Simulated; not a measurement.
Isomers of C$_{3}$H$_{6}$F$_{2}$Si, relaxed with PBE0-D4/def2-TZVP; electronic energies, one conformer each and not always the lowest. Functionals use def2-TZVPP; CBS adds triple-zeta CCSD(T) − MP2 to the MP2 limit of def2-TZVPP and def2-QZVPP.

(1) Order them by energy at frozen-core CCSD(T)/CBS, lowest first. (Estimate.)
A. `F/C=C(\[SiH3])CF`
B. `C[SiH2]C=C(F)F`
C. `C[SiH2]/C(F)=C\F`
D. `FC1(F)CC[SiH2]1`

(2) How do r2SCAN-D4, PBE0-D4, HF/CBS(def2), B2PLYP place them (kJ/mol, against `C[SiH2]C=C(F)F`)? (An estimate is asked.)

Answers

(1) B (0.0 kJ/mol), D (33.4 kJ/mol), C (50.6 kJ/mol), A (69.8 kJ/mol).

(2) Computed: 
| isomer | r2SCAN-D4 | PBE0-D4 | HF/CBS(def2) | B2PLYP |
| --- | --- | --- | --- | --- |
| `FC1(F)CC[SiH2]1` | 41.5 | 29.0 | 54.7 | 44.9 |
| `C[SiH2]/C(F)=C\F` | 57.4 | 55.2 | 53.5 | 51.3 |
| `F/C=C(\[SiH3])CF` | 81.6 | 77.3 | 67.2 | 72.1 |

Wall times of runs on species here (12 atoms): PBE0-D4/def2-TZVPP single point (4 runs), 3.2 to 6 s each; CCSD(T)/def2-TZVPP single point (4 runs), 5.1 to 9.4 min each. They ran on 4 threads of various Arm Neoverse processors. The hosts were shared, and the program was a development build.
